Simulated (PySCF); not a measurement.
PySCF job for CH₄O₃, SMILES OC(O)O, ωB97X/def2-TZVPD. Geometry: r2SCAN-D4/def2-SVP. The values are those of a single conformer.

```python
import numpy as np
from pyscf import gto, scf, dft, lo
from pyscf.data import radii
from pyscf.prop.polarizability import rks as pol

mol = gto.M(
    atom='''
    O    -0.16060248    0.70616509    1.09274728
    C     0.34484051    0.02128394    0.00000000
    O    -0.03516006   -1.32449125   -0.00000002
    O    -0.16060248    0.70616511   -1.09274727
    H     0.16582390    0.24763668    1.87803174
    H     1.45717773   -0.00772255    0.00000000
    H    -1.00694845   -1.31796604   -0.00000002
    H     0.16582390    0.24763673   -1.87803173
    ''',
    basis='def2-TZVPD',
    charge=0,
    spin=0,
    symmetry=True,
    max_memory=1600,
    verbose=4,
)
mf = dft.RKS(mol, xc='wb97x').density_fit(auxbasis='def2-universal-jkfit')
mf.grids.level = 3
mf.conv_tol = 1e-10
mf.max_cycle = 100
mf.kernel()
mf.analyze()

# [left out here: the lines that compute and print the populations, bond orders and multipoles]
```

It prints:

```
PySCF version 2.14.0

[INPUT] verbose = 4
[INPUT] num. atoms = 8
[INPUT] num. electrons = 34
[INPUT] charge = 0
[INPUT] spin (= nelec alpha-beta = 2S) = 0
[INPUT] symmetry True subgroup None
[INPUT] Mole.unit = angstrom
[INPUT] Symbol           X                Y                Z      unit          X                Y                Z       unit  Magmom
[INPUT]  1 O     -0.160602480000   0.706165090000   1.092747280000 AA   -0.303494702126   1.334458618829   2.064993082563 Bohr   0.0
[INPUT]  2 C      0.344840510000   0.021283940000   0.000000000000 AA    0.651654120555   0.040220817452   0.000000000000 Bohr   0.0
[INPUT]  3 O     -0.035160060000  -1.324491250000  -0.000000020000 AA   -0.066442883923  -2.502925716883  -0.000000037795 Bohr   0.0
[INPUT]  4 O     -0.160602480000   0.706165110000  -1.092747270000 AA   -0.303494702126   1.334458656623  -2.064993063666 Bohr   0.0
[INPUT]  5 H      0.165823900000   0.247636680000   1.878031740000 AA    0.313361755907   0.467965503597   3.548965641840 Bohr   0.0
[INPUT]  6 H      1.457177730000  -0.007722550000   0.000000000000 AA    2.753666824515  -0.014593504483   0.000000000000 Bohr   0.0
[INPUT]  7 H     -1.006948450000  -1.317966040000  -0.000000020000 AA   -1.902856792055  -2.490594857078  -0.000000037795 Bohr   0.0
[INPUT]  8 H      0.165823900000   0.247636730000  -1.878031730000 AA    0.313361755907   0.467965598083  -3.548965622943 Bohr   0.0

nuclear repulsion = 137.731971330406
point group symmetry = Cs
symmetry origin: [-1.11160359e-09  3.33481087e-09 -5.00221629e-09]
symmetry axis x: [ 1.00000000e+00  1.89413081e-09 -6.67605822e-10]
symmetry axis y: [ 1.89413082e-09 -1.00000000e+00  1.24799624e-08]
symmetry axis z: [6.67605798e-10 1.24799624e-08 1.00000000e+00]
num. orbitals of irrep A' = 115
num. orbitals of irrep A" = 78
number of shells = 75
number of NR pGTOs = 261
number of NR cGTOs = 193
basis = def2-TZVPD
ecp = {}


[settings echo left out]
init E= -266.718709282102
HOMO (A') = -0.380286108225327  LUMO (A') = 0.0265809048902703  gap/eV = 11.07142
cycle= 1 E= -266.045794760734  delta_E= 0.673  |g|= 1.04  |ddm|= 2.09
HOMO (A") = -0.303366239725442  LUMO (A') = 0.0574220668652039  gap/eV = 9.81755
cycle= 2 E= -266.056731688471  delta_E= -0.0109  |g|= 1.08  |ddm|= 1.17
HOMO (A") = -0.413061650471562  LUMO (A') = 0.0565554337666541  gap/eV = 12.77893
cycle= 3 E= -266.237799332429  delta_E= -0.181  |g|= 0.0465  |ddm|= 0.497
HOMO (A") = -0.409924817678963  LUMO (A') = 0.0584829707243024  gap/eV = 12.74603
cycle= 4 E= -266.238201375548  delta_E= -0.000402  |g|= 0.0219  |ddm|= 0.0636
HOMO (A") = -0.409998917798532  LUMO (A') = 0.0585079561032593  gap/eV = 12.74872
cycle= 5 E= -266.238274250202  delta_E= -7.29e-05  |g|= 0.012  |ddm|= 0.019
HOMO (A") = -0.410848666429743  LUMO (A') = 0.0584554407252575  gap/eV = 12.77042
cycle= 6 E= -266.238299585329  delta_E= -2.53e-05  |g|= 0.00122  |ddm|= 0.00828
HOMO (A") = -0.410755872176409  LUMO (A') = 0.0584592033419256  gap/eV = 12.76799
cycle= 7 E= -266.238300230198  delta_E= -6.45e-07  |g|= 0.000268  |ddm|= 0.0025
HOMO (A") = -0.410805315662415  LUMO (A') = 0.0584508210784058  gap/eV = 12.76911
cycle= 8 E= -266.238300259646  delta_E= -2.94e-08  |g|= 0.000113  |ddm|= 0.000603
HOMO (A") = -0.410787398148166  LUMO (A') = 0.0584521923183949  gap/eV = 12.76866
cycle= 9 E= -266.238300263459  delta_E= -3.81e-09  |g|= 2.48e-05  |ddm|= 0.000236
HOMO (A") = -0.410790325163873  LUMO (A') = 0.0584519664204102  gap/eV = 12.76873
cycle= 10 E= -266.238300263682  delta_E= -2.22e-10  |g|= 4.07e-06  |ddm|= 7.81e-05
HOMO (A") = -0.410790656825824  LUMO (A') = 0.0584518880493867  gap/eV = 12.76874
cycle= 11 E= -266.238300263695  delta_E= -1.3e-11  |g|= 1.56e-06  |ddm|= 2.75e-05
HOMO (A") = -0.410790426115128  LUMO (A') = 0.0584518771889009  gap/eV = 12.76873
Extra cycle  E= -266.238300263694  delta_E= 1.14e-12  |g|= 1.36e-06  |ddm|= 5.29e-06
converged SCF energy = -266.238300263694
**** SCF Summaries ****
Total Energy =                        -266.238300263693532
Nuclear Repulsion Energy =             137.731971330405827
One-electron Energy =                 -638.054088508149221
Two-electron Energy =                  234.083816914049891
Two-electron Coulomb Energy =          266.757835600516103
DFT Exchange-Correlation Energy =      -32.674018686466212
HOMO-LUMO gap [eV] =                    12.768733452119841
Wave-function symmetry = A'
occupancy for each irrep:     A'   A"
                              11    6
**** MO energy ****
MO #1 (A' #1), energy= -19.2178453167447 occ= 2
MO #2 (A" #1), energy= -19.2178430618802 occ= 2
MO #3 (A' #2), energy= -19.2175774149733 occ= 2
MO #4 (A' #3), energy= -10.4149049542102 occ= 2
MO #5 (A' #4), energy= -1.24764594738434 occ= 2
MO #6 (A" #2), energy= -1.14968994364225 occ= 2
MO #7 (A' #5), energy= -1.14313402035279 occ= 2
MO #8 (A' #6), energy= -0.796318612986894 occ= 2
MO #9 (A' #7), energy= -0.720961237782788 occ= 2
MO #10 (A' #8), energy= -0.619440215888677 occ= 2
[...]
pop of  0 O 5pz           0.00049
pop of  0 O 3dxy          0.00426
pop of  0 O 3dyz          0.00387
pop of  0 O 3dz^2         0.00084
pop of  0 O 3dxz          0.00197
pop of  0 O 3dx2-y2       0.00295
pop of  0 O 4dxy          0.00075
pop of  0 O 4dyz          0.00039
pop of  0 O 4dz^2         0.00041
pop of  0 O 4dxz          0.00036
pop of  0 O 4dx2-y2       0.00052
pop of  0 O 5dxy          0.00019
pop of  0 O 5dyz          0.00031
pop of  0 O 5dz^2         0.00053
pop of  0 O 5dxz          0.00037
pop of  0 O 5dx2-y2       0.00018
pop of  0 O 4f-3          0.00006
pop of  0 O 4f-2          0.00010
pop of  0 O 4f-1          0.00042
pop of  0 O 4f+0          0.00013
pop of  0 O 4f+1          0.00028
pop of  0 O 4f+2          0.00002
pop of  0 O 4f+3          0.00009
pop of  1 C 1s            1.99992
pop of  1 C 2s            0.91349
pop of  1 C 3s            0.00448
pop of  1 C 4s            0.00075
pop of  1 C 5s            0.00064
pop of  1 C 6s            0.00026
pop of  1 C 2px           1.02584
pop of  1 C 2py           0.74806
pop of  1 C 2pz           0.77305
pop of  1 C 3px           0.00545
pop of  1 C 3py           0.00836
pop of  1 C 3pz           0.00478
pop of  1 C 4px           0.00068
pop of  1 C 4py           0.00056
pop of  1 C 4pz           0.00148
pop of  1 C 3dxy          0.00272
pop of  1 C 3dyz          0.00589
pop of  1 C 3dz^2         0.00342
pop of  1 C 3dxz          0.00572
pop of  1 C 3dx2-y2       0.00484
pop of  1 C 4dxy          0.00053
pop of  1 C 4dyz          0.00014
pop of  1 C 4dz^2         0.00098
pop of  1 C 4dxz          0.00032
pop of  1 C 4dx2-y2       0.00022
pop of  1 C 5dxy          0.00061
pop of  1 C 5dyz          0.00055
pop of  1 C 5dz^2         0.00172
pop of  1 C 5dxz          0.00029
pop of  1 C 5dx2-y2       0.00031
pop of  1 C 4f-3          0.00018
pop of  1 C 4f-2          0.00002
pop of  1 C 4f-1          0.00074
pop of  1 C 4f+0          0.00035
pop of  1 C 4f+1          0.00037
pop of  1 C 4f+2          0.00020
pop of  1 C 4f+3          0.00073
pop of  2 O 1s            1.99996
pop of  2 O 2s            1.64076
pop of  2 O 3s            0.00425
pop of  2 O 4s            0.00114
pop of  2 O 5s            0.00051
pop of  2 O 6s            0.00036
pop of  2 O 2px           1.44749
pop of  2 O 2py           1.50495
pop of  2 O 2pz           1.91401
pop of  2 O 3px           0.00458
pop of  2 O 3py           0.00279
pop of  2 O 3pz           0.00524
pop of  2 O 4px           0.00075
pop of  2 O 4py           0.00028
pop of  2 O 4pz           0.00075
pop of  2 O 5px           0.00024
pop of  2 O 5py           0.00077
pop of  2 O 5pz           0.00073
pop of  2 O 3dxy          0.00184
pop of  2 O 3dyz          0.00168
pop of  2 O 3dz^2         0.00337
pop of  2 O 3dxz          0.00088
pop of  2 O 3dx2-y2       0.00472
pop of  2 O 4dxy          0.00043
pop of  2 O 4dyz          0.00043
pop of  2 O 4dz^2         0.00048
pop of  2 O 4dxz          0.00036
pop of  2 O 4dx2-y2       0.00030
pop of  2 O 5dxy          0.00040
pop of  2 O 5dyz          0.00031
pop of  2 O 5dz^2         0.00029
pop of  2 O 5dxz          0.00024
pop of  2 O 5dx2-y2       0.00029
pop of  2 O 4f-3          0.00005
pop of  2 O 4f-2          0.00004
pop of  2 O 4f-1          0.00017
pop of  2 O 4f+0          0.00014
pop of  2 O 4f+1          0.00026
pop of  2 O 4f+2          0.00002
pop of  2 O 4f+3          0.00036
pop of  3 O 1s            1.99995
pop of  3 O 2s            1.62814
pop of  3 O 3s            0.00423
pop of  3 O 4s            0.00088
pop of  3 O 5s            0.00038
pop of  3 O 6s            0.00027
pop of  3 O 2px           1.81845
pop of  3 O 2py           1.74248
pop of  3 O 2pz           1.28853
pop of  3 O 3px           0.00484
pop of  3 O 3py           0.00306
pop of  3 O 3pz           0.00567
pop of  3 O 4px           0.00058
pop of  3 O 4py           0.00068
pop of  3 O 4pz           0.00053
pop of  3 O 5px           0.00065
pop of  3 O 5py           0.00057
pop of  3 O 5pz           0.00049
pop of  3 O 3dxy          0.00426
pop of  3 O 3dyz          0.00387
pop of  3 O 3dz^2         0.00084
pop of  3 O 3dxz          0.00197
pop of  3 O 3dx2-y2       0.00295
pop of  3 O 4dxy          0.00075
pop of  3 O 4dyz          0.00039
pop of  3 O 4dz^2         0.00041
pop of  3 O 4dxz          0.00036
pop of  3 O 4dx2-y2       0.00052
pop of  3 O 5dxy          0.00019
pop of  3 O 5dyz          0.00031
pop of  3 O 5dz^2         0.00053
pop of  3 O 5dxz          0.00037
pop of  3 O 5dx2-y2       0.00018
pop of  3 O 4f-3          0.00006
pop of  3 O 4f-2          0.00010
pop of  3 O 4f-1          0.00042
pop of  3 O 4f+0          0.00013
pop of  3 O 4f+1          0.00028
pop of  3 O 4f+2          0.00002
pop of  3 O 4f+3          0.00009
pop of  4 H 1s            0.63416
pop of  4 H 2s            0.00733
pop of  4 H 3s            0.00576
pop of  4 H 2px           0.00266
pop of  4 H 2py           0.00203
pop of  4 H 2pz           0.00175
pop of  4 H 3px           0.00079
pop of  4 H 3py           0.00086
pop of  4 H 3pz           0.00077
pop of  5 H 1s            0.90418
pop of  5 H 2s            0.00478
pop of  5 H 3s            0.00269
pop of  5 H 2px           0.00145
pop of  5 H 2py           0.00121
pop of  5 H 2pz           0.00116
pop of  5 H 3px           0.00059
pop of  5 H 3py           0.00158
pop of  5 H 3pz           0.00099
pop of  6 H 1s            0.64299
pop of  6 H 2s            0.00749
pop of  6 H 3s            0.00568
pop of  6 H 2px           0.00143
pop of  6 H 2py           0.00165
pop of  6 H 2pz           0.00312
pop of  6 H 3px           0.00050
pop of  6 H 3py           0.00149
pop of  6 H 3pz           0.00074
pop of  7 H 1s            0.63416
pop of  7 H 2s            0.00733
pop of  7 H 3s            0.00576
pop of  7 H 2px           0.00266
pop of  7 H 2py           0.00203
pop of  7 H 2pz           0.00175
pop of  7 H 3px           0.00079
pop of  7 H 3py           0.00086
pop of  7 H 3pz           0.00077
 [note: PySCF takes these on meta-Lowdin orbitals]
 ** Mulliken atomic charges  **
charge of    0O =     -0.51939
charge of    1C =      0.48135
charge of    2O =     -0.54661
charge of    3O =     -0.51939
charge of    4H =      0.34389
charge of    5H =      0.08135
charge of    6H =      0.33491
charge of    7H =      0.34389
Dipole moment(X, Y, Z, Debye):  0.77302, -1.29999,  0.00000
Mulliken charges [-0.4727  0.2311 -0.4752 -0.4727  0.3513  0.1636  0.3233  0.3513] spin [0. 0. 0. 0. 0. 0. 0. 0.]
lowdin charges [ 0.0388 -0.5925  0.0191  0.0388  0.111   0.1617  0.1121  0.111 ] spin [0. 0. 0. 0. 0. 0. 0. 0.]
meta_lowdin charges [-0.5194  0.4813 -0.5466 -0.5194  0.3439  0.0814  0.3349  0.3439] spin [0. 0. 0. 0. 0. 0. 0. 0.]
IAO charges [-0.5508  0.4751 -0.5786 -0.5508  0.3665  0.1163  0.356   0.3665] spin [0. 0. 0. 0. 0. 0. 0. 0.]
bond order O1-C2: Mayer 0.973, Wiberg (Lowdin) 1.779
bond order O1-O3: Mayer 0.005, Wiberg (Lowdin) 0.321
bond order C2-O3: Mayer 0.964, Wiberg (Lowdin) 1.751
bond order O1-O4: Mayer -0.012, Wiberg (Lowdin) 0.372
bond order C2-O4: Mayer 0.973, Wiberg (Lowdin) 1.779
bond order O3-O4: Mayer 0.005, Wiberg (Lowdin) 0.321
bond order O1-H5: Mayer 0.848, Wiberg (Lowdin) 1.088
bond order C2-H5: Mayer 0.005, Wiberg (Lowdin) 0.174
bond order O1-H6: Mayer 0.006, Wiberg (Lowdin) 0.139
bond order C2-H6: Mayer 1.070, Wiberg (Lowdin) 0.701
bond order O3-H6: Mayer -0.007, Wiberg (Lowdin) 0.160
bond order O4-H6: Mayer 0.006, Wiberg (Lowdin) 0.139
bond order C2-H7: Mayer 0.054, Wiberg (Lowdin) 0.171
bond order O3-H7: Mayer 0.827, Wiberg (Lowdin) 1.083
bond order C2-H8: Mayer 0.005, Wiberg (Lowdin) 0.174
bond order O4-H8: Mayer 0.848, Wiberg (Lowdin) 1.088
dipole / D [ 0.773 -1.3    0.   ] traceless quadrupole (Buckingham) / D A [[ 1.696   4.3827  0.    ]
 [ 4.3827 -9.2241 -0.    ]
 [ 0.     -0.      7.5282]]
ESP charges [-0.5428  0.4735 -0.6456 -0.5428  0.3841  0.069   0.4205  0.3841]
Isotropic polarizability 30.5264417463
Polarizability anisotropy 3.01983764992
 [note: both in bohr^3; PySCF takes this anisotropy from the diagonal elements alone, leaving out xy = 0.397, so the rotation-invariant value is slightly larger]
```

The run converged.
